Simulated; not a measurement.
Cost and result up the ladder for `Cc1csc(-c2sc(-c3sc(-c4sccc4C)cc3C)cc2C)c1` (42 atoms). The state is a singlet with charge 0. Geometry: r2SCAN-D4/def2-SVP.

```xyz
42

C     1.491    1.969    6.976
C     2.094    1.382    5.735
C     3.407    0.974    5.621
S     3.768    0.343    4.059
C     2.130    0.614    3.500
C     1.698    0.289    2.163
S     0.070    0.716    1.692
C     0.270    0.054    0.088
C    -0.781    0.058   -0.894
S    -0.521   -0.806   -2.391
C    -2.093   -0.370   -3.013
C    -2.563   -0.788   -4.310
S    -4.153   -0.274   -4.831
C    -4.003   -1.101   -6.332
C    -2.792   -1.743   -6.433
C    -1.955   -1.578   -5.291
C    -0.592   -2.192   -5.184
C    -2.765    0.405   -2.074
C    -2.047    0.655   -0.881
C    -2.602    1.470    0.247
C     1.555   -0.463   -0.043
C     2.369   -0.340    1.108
C     3.784   -0.831    1.159
C     1.376    1.174    4.524
H     1.106    2.985    6.790
H     2.227    2.030    7.790
H     0.642    1.361    7.331
H     4.187    1.007    6.383
H    -4.816   -1.068   -7.056
H    -2.496   -2.327   -7.307
H     0.195   -1.429   -5.063
H    -0.361   -2.772   -6.089
H    -0.514   -2.873   -4.319
H    -3.772    0.792   -2.249
H    -2.742    0.866    1.159
H    -1.934    2.305    0.516
H    -3.579    1.892   -0.028
H     1.908   -0.925   -0.968
H     3.936   -1.556    1.975
H     4.053   -1.323    0.213
H     4.498   -0.007    1.326
H     0.319    1.425    4.403
```

The program on 2 threads of AMD EPYC 7R13 on a shared host and a share (18 GiB) of an NVIDIA H100 80GB HBM3. Times are rough, and most runs start from the orbitals of an earlier one. ωB97X-V/def2-TZVP serves as the yardstick here, not as an exact answer. Differences are given only for rows in sets of like size (and for xTB, whose basis is part of the method), since another set adds its own error. Binding counts from free atoms at the same level (C triplet, S triplet, H doublet; other spins of the atoms weren't run), without zero-point energy or a counterpoise term.

B3LYP takes the VWN-RPA correlation. Correlated methods freeze 40 core orbitals. The rows differ in basis, and correlated rows in double-zeta sets carry the largest basis error. Single mean-field runs in def2-SVP, def2-TZVP are fitted with def2-universal-jkfit.

Run but left out: HF/6-31G (restricted singlet, unstable in another Hartree–Fock run and untested here).

Correlated methods converge slowly with the basis, most of all in double-zeta sets.

```csv
level,functions,wall time,binding energy per atom (eV),difference from ωB97X-V/def2-TZVP (eV),remarks
PBE0-D4/def2-SVP,442,3 s,5.00,–,–
PBE-D4/def2-SVP,442,3.2 s,5.11,–,–
B3LYP-D4/6-31G,268,3.4 s,4.67,–,–
revPBE-D4/def2-TZVP,876,4 s,4.93,0.09,–
BHLYP-D4/def2-TZVP,876,4.5 s,4.67,-0.17,–
MP2/def2-SVP,442,4.7 s,4.77,–,restricted SCF unstable
PBE-D4/def2-TZVP (with forces),876,5.5 s,5.05,0.21,–
r2SCAN-D4/def2-TZVP,876,5.5 s,4.89,0.05,–
PBE0-D4/def2-TZVP (with forces),876,6.5 s,4.94,0.10,–
ωB97X-V/def2-TZVP,876,8.5 s,4.84,0.00,–
```
